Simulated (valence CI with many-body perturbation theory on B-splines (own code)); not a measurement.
# Og LXXXVIII: E2, M1 decay

Level of theory: relativistic CI+MBPT: three valence electrons over a frozen Dirac-Fock core [Ar] 3d10, radial functions for each j: 11 s, 11 p, 9 d, 7 f, 5 g, 2 h, 1 i, with the one-electron correlation potential Σ1 (screened to all orders), the two-electron term Σ2, the three-electron term Σ3, Breit, model QED; selected single and double excitations, second order for the rest (own B-spline code, finite nucleus).

No measured spectrum was set against this ion. As an estimate, large intervals hold to a few tenths of a per cent, small ones and those within an open d or f shell to about a per cent. The list stops below the first excitations out of the core. The start configuration was taken from a lighter ion of the sequence.

Lines 1 to 16 of 16 in falling wavelength, among levels below 3493.0 eV, chosen from the decays that carry over 1 % of a level's rate. Wavelengths and rates use the calculated energies. Electric multipoles are in the length gauge, E1 and E2 with the static RPA response of the core. S is in atomic units (e²a₀⁴ for E2 and M2, e²a₀⁶ for E3), for M1 in squared Bohr magnetons. Weak lines are less certain than strong ones. Lines between different terms over intervals too small for the method are left out, as are lines whose strength nearly cancels. The highest levels of a list are the least certain.

Levels are named by their leading jj configuration (3d3/2^4 stands for four electrons in 3d with j = 3/2), which in mixed levels can hold well under half, so a name can repeat and another be missing. Letters in brackets count levels of one name in rising energy.

| λ vac (nm) | Upper | Lower | Type | A (s⁻¹) | S (a.u.) |
| --- | --- | --- | --- | --- | --- |
| 0.9636 | (4s 4p3/2 4d5/2) J=9/2 | (4s 4p1/2 4d5/2) J=5/2 [b] | E2 | 3.55e+08 | 2.64e-04 |
| 0.9558 | (4s 4p3/2 4d5/2) J=9/2 | (4s 4p1/2 4d5/2) J=7/2 | M1 | 8.45e+09 | 2.73e+00 |
| 0.9558 | (4s 4p3/2 4d5/2) J=9/2 | (4s 4p1/2 4d5/2) J=7/2 | E2 | 1.79e+09 | 1.27e-03 |
| 0.9450 | (4s 4p3/2 4d5/2) J=9/2 | (4s 4p1/2 4d5/2) J=5/2 [a] | E2 | 3.42e+09 | 2.30e-03 |
| 0.9400 | (4s 4p1/2 4p3/2) J=5/2 | (4s 4p1/2^2) J=1/2 | E2 | 4.64e+09 | 1.82e-03 |
| 0.9318 | (4s^2 4p3/2) J=3/2 | (4s^2 4p1/2) J=1/2 | M1 | 8.54e+09 | 1.02e+00 |
| 0.9318 | (4s^2 4p3/2) J=3/2 | (4s^2 4p1/2) J=1/2 | E2 | 5.85e+09 | 1.47e-03 |
| 0.6673 | (4s 4p1/2 4d3/2) J=5/2 | (4s^2 4p1/2) J=1/2 | E2 | 2.49e+10 | 1.76e-03 |
| 0.6621 | (4p1/2^2 4d3/2) J=3/2 | (4s 4p1/2^2) J=1/2 | E2 | 3.82e+10 | 1.74e-03 |
| 0.5891 | (4s 4p1/2 4d5/2) J=5/2 [b] | (4s^2 4p1/2) J=1/2 | E2 | 6.62e+10 | 2.52e-03 |
| 0.5884 | (4s 4p1/2 4d5/2) J=3/2 | (4s^2 4p1/2) J=1/2 | E2 | 8.04e+10 | 2.03e-03 |
| 0.5878 | (4p1/2^2 4d5/2) J=5/2 | (4s 4p1/2^2) J=1/2 | E2 | 5.38e+10 | 2.02e-03 |
| 0.5865 | (4s 4p3/2 4d5/2) J=1/2 | (4s^2 4p3/2) J=3/2 | E2 | 7.69e+10 | 9.53e-04 |
| 0.5619 | (4s 4p1/2 4f5/2) J=5/2 [b] | (4s 4p1/2^2) J=1/2 | E2 | 6.78e+10 | 2.04e-03 |
| 0.5618 | (4s 4p1/2 4f5/2) J=3/2 | (4s 4p1/2^2) J=1/2 | E2 | 6.59e+10 | 1.32e-03 |
| 0.5604 | (4s^2 4f5/2) J=5/2 | (4s^2 4p1/2) J=1/2 | E2 | 6.53e+10 | 1.93e-03 |

Time and hardware: the calculation behind this took 1.8 min (wall time) on one thread of Arm Neoverse V2. The host was shared with other jobs, which can slow a run.
